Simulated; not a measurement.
Calculated with an electronic-structure code (gas phase, PBE0-D4/def2-TZVP geometries, no zero-point term in ΔE). CBS: MP2 limit from def2 TZ/QZ plus the TZ coupled-cluster correction, frozen cores. Elements past krypton have def2 core potentials. For Sn outer-core shells are correlated without core-valence functions, which leaves a few kJ/mol of doubt a bond. One conformer a species, not always the lowest.

`F[B](F)[SnH3]` + `C[SiH](O)[SiH2]O` → `C[SiH](O)[SnH3]` + `O[SiH2]B(F)F`  (redistribution)

```json
{"species": "`F[B](F)[SnH3]`", "SCS-MP2/def2-TZVPP energy (Eh)": "-439.74124"}
{"species": "`C[SiH](O)[SiH2]O`", "SCS-MP2/def2-TZVPP energy (Eh)": "-771.23964"}
{"species": "`C[SiH](O)[SnH3]`", "SCS-MP2/def2-TZVPP energy (Eh)": "-620.63745"}
{"species": "`O[SiH2]B(F)F`", "SCS-MP2/def2-TZVPP energy (Eh)": "-590.34923"}
```

Question: Work out ΔE.

Answer: ΔE = (-620.63745) + (-590.34923) − (-439.74124) − (-771.23964) = -0.00580 Eh = -3.6 kcal/mol. CCSD(T)/CBS gives -3.9 kcal/mol.

Largest T1 diagnostic among the species: 0.014.

Wall times of runs on species here (7 to 13 atoms): PBE0-D4/def2-TZVPP single point (4 runs), 2.9 to 3.9 s each; CCSD(T)/def2-TZVPP single point (4 runs), 2 to 4.8 min each. They ran on 2 to 4 threads of Arm Neoverse V1 or Arm Neoverse V2. The hosts were shared with other jobs. The program was a development build.
